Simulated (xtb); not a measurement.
dimethylamine (C$_{2}$H$_{7}$N), singlet, at a GFN2-xTB geometry; GFN2-xTB in xtb.

A correct input:

xtb was given this input:
```
$ xtb mol.xyz --gfn 2 --chrg 0 --uhf 0 --json

# file mol.xyz
10

C     -0.03569820    -0.19812946     1.20885066
N     -0.01154258     0.58084668    -0.01145657
C     -0.03127914    -0.24555833    -1.20023843
H      0.79495153    -0.91719079     1.28867119
H      0.00160531     0.47631350     2.06242479
H     -0.97233828    -0.75537051     1.24598034
H      0.81745163     1.16872016    -0.02150966
H      0.79960582    -0.96714418    -1.24864846
H      0.00920307     0.39476842    -2.07955436
H     -0.96781698    -0.80389660    -1.21884120
```

It converges to -10.75424 Eh.

Edit:
```diff
-$ xtb mol.xyz --gfn 2 --chrg 0 --uhf 0 --json
+$ xtb mol.xyz --gfn 2 --chrg 1 --uhf 0 --json
```

**Question.** Predict the outcome of the edited job.

**Answer.** The charge was typed as 1. The run ends without an error, but with the wrong result: -10.25514 Eh against -10.75424 Eh for the correct input (313.2 kcal/mol). Signs: gap 11.78 eV in place of 11.21 eV; gradient norm 0.087 Eh/bohr in place of 0.000 Eh/bohr.

Edit:
```diff
 # file mol.xyz
-10
+9
-H      0.81745163     1.16872016    -0.02150966
```

**Question.** What does the program do after this edit?

**Answer.** The line of atom 7 (H) was lost. The run ends without an error, but with the wrong result: -10.17340 Eh against -10.75424 Eh for the correct input (364.5 kcal/mol). Signs: gap 11.41 eV in place of 11.21 eV; gradient norm 0.042 Eh/bohr in place of 0.000 Eh/bohr.

Edit:
```diff
 10
-
```

**Question.** What does the program do after this edit?

**Answer.** The XYZ file lacks its comment line. The program stops before any SCF cycle: `-1- Error: Atom number missmatch in xyz file`.

Edit:
```diff
-$ xtb mol.xyz --gfn 2 --chrg 0 --uhf 0 --json
+$ xtb mol.xyz --gfn 2 --chrg 0 --uhf 0 --optimise --json
```

**Question.** What happens when this is run?

**Answer.** An option is misspelt. The program ignores the option; the run is otherwise unchanged.
